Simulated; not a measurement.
The gradient vanishes at this geometry of RuH4.

```xyz
5

Ru     0.0000     0.0000     0.0000
H     -0.0190     0.0115     1.5382
H      1.4567    -0.0072    -0.4947
H     -0.7158     1.2539    -0.5311
H     -0.7218    -1.2582    -0.5124
```
Charge 0, spin multiplicity 1.

Problem. Is this stationary point a minimum or a saddle point for MP2/def2-TZVP with def2 ECPs, restricted, no frozen orbitals as run? Give the evidence from the Hessian.

Solution. Minimum. Vibrational wavenumbers (cm⁻¹): 778, 778, 778, 979, 979, 2277, 2306, 2306, 2306. No other multiplicity that converged ends lower. Spin–orbit coupling is left out, which matters for heavy atoms.
